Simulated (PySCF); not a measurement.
Match the calculated data to a structure.

All candidates are C5H11OP.

* NMR, other nuclei: isotropic shieldings of nuclei other than C and H, by class: 313 (1 O), 378 (1 P) ppm [GIAO PBE0/pcSseg-1]
* Rotational structure: rotational constants A, B, C: 4.301, 1.443, 1.294 GHz [GFN2-xTB]
* UV, strongest line: among the 8 lowest singlet transitions: S4 at 7.20 eV (172 nm, f = 0.092) [TDDFT CAM-B3LYP/def2-SVPD]
* Dipole: 4.19 D [CAM-B3LYP/def2-SVPD]
* 1H NMR: chemical shifts (computed TMS as zero) by class: 2.43 (1 H), 1.56 (3 H), 1.55 (3 H), 1.18 (1 H), 0.97 (1 H), 0.88 (1 H), 0.77 (1 H) ppm [GIAO PBE0/pcSseg-1]
* 13C NMR: chemical shifts (computed TMS as zero) by class: 29.5 (1 C), 22.7 (1 C), 18.2 (1 C), 14.7 (1 C), 10.1 (1 C) ppm [GIAO PBE0/pcSseg-1]
* UV, first state: lowest singlet excitation: 6.19 eV (200 nm, f = 0.008) [TDDFT CAM-B3LYP/def2-SVPD]

Gas-phase values; electronic properties from PySCF, density fitting. Levels stand in brackets. Isolated species at its GFN2-xTB geometry (one conformer only). NMR values are class means; diastereotopic atoms form classes of their own.

Question: Which candidate is it?
A. `C/C=P\CCCO`
B. `C=C[P@H](=O)C(C)C`
C. `CCP1(=O)CCC1`
D. `CC[P@@]1(=O)C[C@@H]1C`

Answer: D. It is `CC[P@@]1(=O)C[C@@H]1C`. Numbering: `[CH3:1][CH2:2][P@@:3]1(=[O:4])[CH2:5][C@@H:6]1[CH3:7]`. 5 carbons fall into 5 classes; from least to most shielded: chain sp3 carbon bound to phosphorus [C2] (29.5 ppm), ring sp3 carbon bound to phosphorus [C6] (22.7 ppm), ring sp3 carbon bound to phosphorus [C5] (18.2 ppm), methyl carbon [C7] (14.7 ppm), methyl carbon [C1] (10.1 ppm). Hydrogen classes from least to most shielded: 1 H on an sp3 carbon bound to phosphorus, C2 (2.43 ppm), 3 H on a methyl carbon, C1 (1.56 ppm, a mean of values up to 0.7 ppm apart in this geometry), 3 H on a methyl carbon, C7 (1.55 ppm), 1 H on an sp3 carbon bound to phosphorus, C6 (1.18 ppm), 1 H on an sp3 carbon bound to phosphorus, C5 (0.97 ppm), 1 H on an sp3 carbon bound to phosphorus, C5 (0.88 ppm), 1 H on an sp3 carbon bound to phosphorus, C2 (0.77 ppm). The other shieldings belong to: 313 ppm, phosphoryl oxygen [O4]; 378 ppm, phosphoryl phosphorus [P3]. The optimised geometry has point group C1 and is an asymmetric top.

The others, at the same levels:
- `CCP1(=O)CCC1` fails: it has 4 carbon classes against 5; its computed 13C shifts are 39.7 (2 C), 27.5 (1 C), 10.4 (1 C), 7.1 (1 C) ppm, 1H shifts are 2.57 (2 H), 2.30 (2 H), 1.87 (1 H), 1.46 (2 H), 1.29 (3 H), 1.20 (1 H) ppm and lowest singlet excitation is 7.25 eV (171 nm, f = 0.027) (against 6.19 eV).
- `C=C[P@H](=O)C(C)C` fails: its computed 13C shifts are 145.1 (1 C), 140.2 (1 C), 33.3 (1 C), 18.2 (1 C), 14.1 (1 C) ppm, 1H shifts are 7.23 (1 H), 6.85 (1 H), 6.74 (1 H), 6.12 (1 H), 1.40 (3 H), 1.24 (1 H), 1.16 (3 H) ppm and rotational constant A is 3.595 GHz (against 4.301 GHz).
- `C/C=P\CCCO` fails: its computed 13C shifts are 198.1 (1 C), 68.4 (1 C), 39.0 (1 C), 26.5 (1 C), 23.2 (1 C) ppm, 1H shifts are 8.68 (1 H), 3.98 (2 H), 2.47 (3 H), 2.14 (2 H), 1.81 (2 H), 0.07 (1 H) ppm and rotational constant A is 3.421 GHz (against 4.301 GHz).

Each candidate is one conformer, not necessarily the lowest. The conformers computed, where there is a choice (atom-mapped SMILES and torsion angles):
- `[CH3:1][CH2:2][P@@:3]1(=[O:4])[CH2:5][C@@H:6]1[CH3:7]`: C1–C2–P3–O4 -60°
- `[CH3:1][CH2:2][P:3]1(=[O:4])[CH2:5][CH2:6][CH2:7]1`: C1–C2–P3–O4 56°
- `[CH2:1]=[CH:2][P@H:3](=[O:4])[CH:5]([CH3:6])[CH3:7]`: C1–C2–P3–O4 3°, C2–P3–C5–C6 -169°
- `[CH3:1]/[CH:2]=[P:3]\[CH2:4][CH2:5][CH2:6][OH:7]`: C2–P3–C4–C5 77°, P3–C4–C5–C6 62°, C4–C5–C6–O7 -179°, H–O7–C6–C5 -60°

Wall time of the runs with 18 atoms in the input: PBE0/pcSseg-1 NMR shielding (4 runs), 25 s to 1.8 min each; TDDFT CAM-B3LYP/def2-SVPD (2 runs), 53 to 58 s each; TDDFT B3LYP/def2-SVPD (2 runs), 43 s to 2.2 min each. They ran on one thread of Arm Neoverse V1 or Arm Neoverse V2 (where recorded). The times give a sense of scale, and aren't a controlled comparison. Some hosts were shared with other jobs.
